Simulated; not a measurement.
Consider the redistribution: `C[Si]([SiH3])(Cl)Cl` + `C[SiH2]BN` → `NB[SiH2][SiH3]` + `C[Si](C)(Cl)Cl`.

Gas-phase electronic energies from the program, PBE0-D4/def2-TZVP geometries. CBS: MP2 limit from def2 TZ/QZ plus the TZ coupled-cluster correction, frozen cores. DFT in def2-TZVPP. Each species was taken in one conformer, which may not be the lowest.

`C[Si]([SiH3])(Cl)Cl`:

Z-matrix (Å, degrees):
```
C
Si 1 1.854
H 1 1.092 2 110.1
H 1 1.092 2 110.2 3 119.9
H 1 1.092 2 110.2 3 -119.9
Si 2 2.337 1 115.8 3 180.0
Cl 2 2.061 1 108.5 3 -58.6
Cl 2 2.061 1 108.5 3 58.6
H 6 1.485 2 109.2 1 179.9
H 6 1.487 2 109.5 1 -59.9
H 6 1.487 2 109.5 1 59.8
```

`C[SiH2]BN`:

Z-matrix (Å, degrees):
```
C
Si 1 1.882
H 1 1.093 2 110.9
H 1 1.092 2 111.2 3 120.3
H 1 1.093 2 110.5 3 -119.6
B 2 2.017 1 112.5 3 61.1
H 2 1.498 1 109.0 3 -61.8
H 2 1.495 1 108.6 3 -177.2
N 6 1.387 2 121.0 1 -124.9
H 6 1.201 2 121.9 1 54.9
H 9 1.007 6 123.3 2 -0.2
H 9 1.007 6 123.4 2 -179.6
```

`NB[SiH2][SiH3]`:

Z-matrix (Å, degrees):
```
Si
B 1 2.014
Si 1 2.342 2 110.3
H 1 1.496 2 112.2 3 -119.9
H 1 1.492 2 111.7 3 119.4
N 2 1.386 1 121.2 3 108.9
H 2 1.199 1 121.1 3 -69.3
H 3 1.489 1 110.5 2 58.0
H 3 1.490 1 110.3 2 -61.3
H 3 1.489 1 111.7 2 178.6
H 6 1.007 2 123.6 1 2.0
H 6 1.007 2 123.0 1 -178.2
```

`C[Si](C)(Cl)Cl`:

Cartesian coordinates in Å:
```
C 0.468 1.532 -0.025
Si -0.176 -0.091 0.587
C -0.251 -1.421 -0.698
Cl 1.025 -0.734 2.130
Cl -2.068 0.197 1.346
H -0.168 1.914 -0.828
H 0.484 2.267 0.782
H 1.485 1.416 -0.409
H -0.906 -1.118 -1.518
H -0.639 -2.346 -0.268
H 0.746 -1.616 -1.099
```

```tsv
level	ΔE (kJ/mol)
r2SCAN-D4	-29.7
PBE0-D4	-27.7
ωB97X-V	-27.0
r2SCAN	-29.7
MP2/def2-TZVPP	-28.2
MP2/def2-QZVPP	-27.3
SCS-MP2/def2-QZVPP	-25.5
MP2/CBS(def2)	-26.8
```

Question: What does CCSD(T)/CBS give? (Best estimate.)

Answer: The calculation gave: -26.8 kJ/mol. The listed levels differ from it by -2.9, -0.9, -0.2, -2.9, -1.4, -0.5, 1.3, 0.0 kJ/mol.

Largest T1 diagnostic among the species: 0.014.

CCSD(T)/CBS has its own doubt, a few kJ/mol and more with outer-core shells, so smaller differences from it don't rank the levels.

Wall-clock times of runs on species here (11 to 12 atoms): PBE0-D4/def2-TZVPP single point (4 runs), 1.5 to 5.5 s each; r2SCAN-D4/def2-TZVPP single point (4 runs), 2.6 to 7.5 s each; wB97X-V/def2-TZVPP single point (4 runs), 3.7 to 12 s each; PBE0-D4/def2-TZVP relaxation (4 runs), 20 to 37 s each; PBE0-D4/def2-TZVP vibrational analysis (3 runs), 3.2 to 3.4 min each; CCSD(T)/def2-TZVPP single point (4 runs), 53 s to 10 min each. They ran on 2 to 4 threads of various Arm Neoverse and Intel Xeon processors (where recorded). Some hosts were shared, and the program was a development build.
